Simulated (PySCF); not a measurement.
One of the candidates below gave these computed data.

All candidates are C6H6F3OP.

| technique | computed result |
| --- | --- |
| 13C NMR | chemical shifts (computed TMS as zero) by class: 171.1 (1 C), 141.0 (1 C), 108.5 (1 C), 80.6 (1 C), 20.2 (1 C), 5.2 (1 C) ppm [GIAO PBE0/pcSseg-1] |
| Dipole | 4.88 D [PBE0/pcSseg-1] |
| 1H NMR | chemical shifts (computed TMS as zero) by class: 2.16 (3 H), 1.68 (3 H) ppm [GIAO PBE0/pcSseg-1] |
| NMR, other nuclei | isotropic shieldings of nuclei other than C and H, by class: 208 (1 O), 257 (1 F), 278 (1 F), 382 (1 F), 348 (1 P) ppm [GIAO PBE0/pcSseg-1] |
| Rotational structure | rotational constants A, B, C: 1.065, 0.733, 0.549 GHz [GFN2-xTB] |

The electronic properties come from PySCF, for the isolated species, density fitting. Levels stand in brackets. Isolated species at its GFN2-xTB geometry (one conformer only). GFN2-xTB frequencies show an imaginary mode (31i cm⁻¹), so this geometry is no minimum at that level. NMR classes are plain means over equivalent atoms (diastereotopic ones count apart unless rotation or inversion swaps them), as if these changed places fast.

Problem. Which candidate is it?
A. `O=[P@]1(C(F)=C(F)F)C=CCC1`
B. `CC#C[P@](C)(=O)C(F)=C(F)F`
C. `O=[P@H]1C=C[C@H](C(F)(F)F)C=C1`
D. `CP(c1ccco1)C(F)(F)F`

Solution. B. It is `CC#C[P@](C)(=O)C(F)=C(F)F`. Numbering: `[CH3:1][C:2]#[C:3][P@:4]([CH3:5])(=[O:6])[C:7]([F:8])=[C:9]([F:10])[F:11]`. 6 carbons fall into 6 classes; from least to most shielded: =CF2 carbon [C9] (171.1 ppm), vinylic C–F carbon [C7] (141.0 ppm), alkyne carbon [C2] (108.5 ppm), alkyne carbon [C3] (80.6 ppm), sp3 carbon bound to phosphorus [C5] (20.2 ppm), propargylic carbon [C1] (5.2 ppm). Hydrogen classes from least to most shielded: 3 H on a propargylic carbon, C1 (2.16 ppm), 3 H on an sp3 carbon bound to phosphorus, C5 (1.68 ppm, a mean of values up to 0.6 ppm apart in this geometry). The other shieldings belong to: 208 ppm, phosphoryl oxygen [O6]; 257 ppm, vinyl fluorine [F10]; 278 ppm, vinyl fluorine [F11]; 382 ppm, vinyl fluorine [F8]; 348 ppm, phosphoryl phosphorus [P4]. The optimised geometry has point group C1 and is an asymmetric top.

The others, at the same levels:
- `O=[P@]1(C(F)=C(F)F)C=CCC1` fails: its computed 13C shifts are 169.9 (1 C), 157.5 (1 C), 140.8 (1 C), 135.9 (1 C), 31.1 (1 C), 27.3 (1 C) ppm, 1H shifts are 6.98 (1 H), 6.68 (1 H), 2.63 (1 H), 2.50 (1 H), 2.41 (1 H), 1.82 (1 H) ppm and rotational constant A is 1.527 GHz (against 1.065 GHz).
- `CP(c1ccco1)C(F)(F)F` fails: its computed 13C shifts are 152.1 (1 C), 150.8 (1 C), 141.2 (1 C), 125.7 (1 C), 119.3 (1 C), 6.9 (1 C) ppm, 1H shifts are 7.72 (1 H), 7.26 (1 H), 6.84 (1 H), 1.91 (3 H) ppm and rotational constant A is 1.767 GHz (against 1.065 GHz).
- `O=[P@H]1C=C[C@H](C(F)(F)F)C=C1` fails: it has 4 carbon classes against 6; its computed 13C shifts are 143.9 (2 C), 142.3 (2 C), 134.8 (1 C), 48.2 (1 C) ppm, 1H shifts are 7.88 (1 H), 7.03 (2 H), 6.88 (2 H), 3.85 (1 H) ppm and rotational constant A is 2.062 GHz (against 1.065 GHz).

Each candidate is one conformer, not necessarily the lowest. The conformers computed, where there is a choice (atom-mapped SMILES and torsion angles):
- `[CH3:1][C:2]#[C:3][P@:4]([CH3:5])(=[O:6])[C:7]([F:8])=[C:9]([F:10])[F:11]`: C3–P4–C7–F8 -123°
- `[CH3:1][P:2]([c:3]1[cH:4][cH:5][cH:6][o:7]1)[C:8]([F:9])([F:10])[F:11]`: C1–P2–C3–C4 164°, C1–P2–C8–F9 -170°
- `[O:1]=[P@H:2]1[CH:3]=[CH:4][C@H:5]([C:6]([F:7])([F:8])[F:9])[CH:10]=[CH:11]1`: C4–C5–C6–F7 57°

The conformers of `O=[P@]1(C(F)=C(F)F)C=CCC1` aren't listed.

Timing: 4 timed runs behind this (PBE0/pcSseg-1 NMR shielding; inputs of 17 atoms) took 35 s to 2.2 min of wall time each, on one thread of AMD EPYC 9R45 (where recorded). Some hosts were shared with other jobs.
